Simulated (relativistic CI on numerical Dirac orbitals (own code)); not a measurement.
**Es²⁰⁺: computed level list**

Method of calculation: Dirac-Coulomb-Breit CI, KLI orbitals optimised for each configuration, model QED, unscaled Slater integrals (own radial code, finite nucleus).

Configurations in the expansion (outside the closed core [Xe] 4f14): 5d10 6s, 5d10 5f, 5d10 6p, 5d10 6d, 5d9 6s 5f, 5d10 6f, 5d9 6s2, 5d10 6g, 5d10 5g, 5d10 7s, 5d9 6s 5g. Double excitations out of closed p, d and f shells are left out; levels of such configurations are missing from the list, as are those of other unlisted configurations, and high levels can miss mixing partners.

The lowest level is 5d10 6s 2S_1/2, with 100 % of that term; Hund's rules for 5d10 6s give 2S with J = 1/2, in agreement.

```tsv
No.	Configuration	Term	J	E (cm⁻¹)	%	Landé g	jj configuration (%)
1	5d10 6s	2S	1/2	0	100	2.001	6s (100)
2	5d10 5f	2F°	5/2	140419	100	0.855	5f5/2 (100)
3	5d10 5f	2F°	7/2	164243	100	1.141	5f7/2 (100)
4	5d10 6p	2P°	1/2	259000	99	0.664	6p1/2 (99)
5	5d10 6p	2P°	3/2	515547	99	1.333	6p3/2 (99)
6	5d10 6d	2D	3/2	918245	100	0.798	6d3/2 (100)
7	5d10 6d	2D	5/2	961760	99	1.199	6d5/2 (99)
8	5d9 6s2	2D	5/2	1023684	99	1.198	5d5/2^5 (99)
9	5d9 6s 5f	4P°	1/2	1091323	92	2.501	5d5/2^5 6s 5f5/2 (97)
10	5d9 6s 5f	4P°	3/2	1103903	77	1.603	5d5/2^5 6s 5f5/2 (85)
11	5d9 6s 5f	2P°	1/2	1117154	77	0.559	5d5/2^5 6s 5f5/2 (93)
12	5d9 6s 5f	4D°	5/2	1125370	44	1.410	5d5/2^5 6s 5f5/2 (73)
13	5d9 6s 5f	4H°	11/2	1128443	61	1.122	5d5/2^5 6s 5f5/2 (92)
14	5d9 6s 5f	2H°	9/2	1131837	48	0.953	5d5/2^5 6s 5f5/2 (99)
15	5d9 6s 5f	2D°	3/2	1136369	27	0.933	5d5/2^5 6s 5f5/2 (93)
16	5d9 6s 5f	4H°	13/2	1138686	100	1.229	5d5/2^5 6s 5f7/2 (100)
17	5d9 6s 5f	4F°	7/2	1140492	52	1.220	5d5/2^5 6s 5f5/2 (87)
18	5d9 6s 5f	4F°	5/2	1146051	41	1.114	5d5/2^5 6s 5f5/2 (58)
19	5d9 6s2	2D	3/2	1147917	100	0.797	5d3/2^3 5d5/2^6 (100)
20	5d9 6s 5f	4G°	9/2	1148474	39	1.165	5d5/2^5 6s 5f5/2 (88)
21	5d9 6s 5f	2G°	7/2	1152590	44	0.933	5d5/2^5 6s 5f5/2 (91)
22	5d9 6s 5f	2D°	3/2	1153998	50	0.896	5d5/2^5 6s 5f7/2 (93)
23	5d9 6s 5f	2H°	11/2	1156832	87	1.095	5d5/2^5 6s 5f7/2 (92)
24	5d9 6s 5f	2D°	5/2	1157118	45	1.028	5d5/2^5 6s 5f5/2 (63)
25	5d9 6s 5f	4F°	9/2	1165992	51	1.210	5d5/2^5 6s 5f7/2 (91)
26	5d9 6s 5f	4G°	11/2	1172777	81	1.236	5d5/2^5 6s 5f7/2 (100)
27	5d9 6s 5f	2F°	7/2	1176483	52	1.100	5d5/2^5 6s 5f7/2 (98)
28	5d9 6s 5f	2F°	7/2	1183687	52	1.184	5d5/2^5 6s 5f7/2 (79)
29	5d9 6s 5f	2G°	9/2	1186848	64	1.077	5d5/2^5 6s 5f7/2 (95)
30	5d9 6s 5f	2F°	5/2	1188182	40	0.988	5d5/2^5 6s 5f7/2 (93)
31	5d9 6s 5f	4D°	1/2	1200274	75	0.278	5d5/2^5 6s 5f7/2 (49)
32	5d9 6s 5f	4D°	3/2	1205896	43	1.124	5d5/2^5 6s 5f7/2 (44)
33	5d10 5g	2G	9/2	1234968	100	1.110	5g9/2 (100)
34	5d10 5g	2G	7/2	1235165	100	0.888	5g7/2 (100)
35	5d9 6s 5f	4H°	7/2	1246380	75	0.724	5d3/2^3 5d5/2^6 6s 5f5/2 (96)
36	5d9 6s 5f	2H°	9/2	1255080	42	0.974	5d3/2^3 5d5/2^6 6s 5f5/2 (93)
37	5d9 6s 5f	2D°	5/2	1257073	49	1.297	5d3/2^3 5d5/2^6 6s 5f5/2 (49)
38	5d9 6s 5f	2D°	3/2	1258046	47	0.713	5d3/2^3 5d5/2^6 6s 5f5/2 (93)
39	5d9 6s 5f	4F°	5/2	1269954	33	1.144	5d3/2^3 5d5/2^6 6s 5f7/2 (52)
40	5d9 6s 5f	2D°	3/2	1275950	34	0.993	5d3/2^3 5d5/2^6 6s 5f7/2 (90)
41	5d9 6s 5f	4G°	5/2	1281572	62	0.694	5d3/2^3 5d5/2^6 6s 5f5/2 (90)
42	5d9 6s 5f	2H°	11/2	1282666	59	1.128	5d3/2^3 5d5/2^6 6s 5f7/2 (99)
43	5d9 6s 5f	4G°	7/2	1285296	46	1.030	5d3/2^3 5d5/2^6 6s 5f5/2 (60)
44	5d9 6s 5f	2H°	9/2	1286890	62	0.976	5d3/2^3 5d5/2^6 6s 5f7/2 (94)
45	5d9 6s 5f	2F°	7/2	1297364	56	1.216	5d3/2^3 5d5/2^6 6s 5f7/2 (66)
46	5d9 6s 5f	2G°	9/2	1300454	52	1.148	5d3/2^3 5d5/2^6 6s 5f7/2 (99)
47	5d9 6s 5f	2F°	5/2	1305240	56	0.997	5d3/2^3 5d5/2^6 6s 5f7/2 (87)
48	5d9 6s 5f	2G°	7/2	1307717	67	0.958	5d3/2^3 5d5/2^6 6s 5f7/2 (90)
49	5d10 7s	2S	1/2	1311983	100	2.001	7s (100)
50	5d10 6f	2F°	5/2	1435331	100	0.856	6f5/2 (100)
51	5d10 6f	2F°	7/2	1446306	100	1.142	6f7/2 (100)
52	5d9 6s 5f	2P°	1/2	1508386	97	0.656	5d3/2^3 5d5/2^6 6s 5f5/2 (56)
53	5d9 6s 5f	2P°	3/2	1508649	97	1.327	5d3/2^3 5d5/2^6 6s 5f5/2 (56)
54	5d10 6g	2G	7/2	1897053	100	0.888	6g7/2 (100)
55	5d10 6g	2G	9/2	1898093	100	1.111	6g9/2 (100)
56	5d9 6s 5g	4D	1/2	2209904	100	-0.001	5d5/2^5 6s 5g7/2 (100)
57	5d9 6s 5g	4D	3/2	2214270	89	1.137	5d5/2^5 6s 5g7/2 (91)
58	5d9 6s 5g	4D	5/2	2222894	74	1.284	5d5/2^5 6s 5g7/2 (64)
59	5d9 6s 5g	4I	15/2	2225093	100	1.199	5d5/2^5 6s 5g9/2 (100)
60	5d9 6s 5g	4I	13/2	2231736	73	1.102	5d5/2^5 6s 5g7/2 (60)
61	5d9 6s 5g	4D	7/2	2233154	47	1.304	5d5/2^5 6s 5g9/2 (79)
62	5d9 6s 5g	2D	3/2	2233934	79	0.728	5d5/2^5 6s 5g7/2 (86)
63	5d9 6s 5g	2I	11/2	2238585	52	0.949	5d5/2^5 6s 5g7/2 (99)
64	5d9 6s 5g	2F	5/2	2244213	48	1.007	5d5/2^5 6s 5g9/2 (92)
65	5d9 6s 5g	2I	13/2	2244285	99	1.076	5d5/2^5 6s 5g9/2 (61)
66	5d9 6s 5g	4G	9/2	2245359	54	1.208	5d5/2^5 6s 5g7/2 (51)
67	5d9 6s 5g	4G	7/2	2246878	49	1.064	5d5/2^5 6s 5g7/2 (72)
68	5d9 6s 5g	4G	11/2	2247676	71	1.225	5d5/2^5 6s 5g9/2 (85)
69	5d9 6s 5g	4G	5/2	2248724	44	0.793	5d5/2^5 6s 5g7/2 (93)
70	5d9 6s 5g	4H	13/2	2253400	81	1.200	5d5/2^5 6s 5g9/2 (99)
```

Energies count from the lowest computed level; ° marks odd parity. Filled j subshells are mostly left out of the jj labels.

The mean weight of the leading LS term, summed over parents, in these 70 levels is 70 %, and that of the leading jj configuration (from the same eigenvectors) 86 %, so jj coupling describes them better and the LS labels are nominal.

At this charge transitions that keep the count of f electrons are usually good to a few per cent. Levels that differ in their count of f electrons can be misplaced by several ten thousand cm⁻¹, since the correlation energy of f electrons is missing or only estimated; rates across such gaps can be off by orders of magnitude.

LS names give the leading component of a level, which can be under half, so a name can repeat, a term be missing and a line seem to break the LS rules.

Timing: the calculation behind this took 0.88 s of wall time on one thread of Arm Neoverse V2. The host was shared with other jobs, which can slow a run.
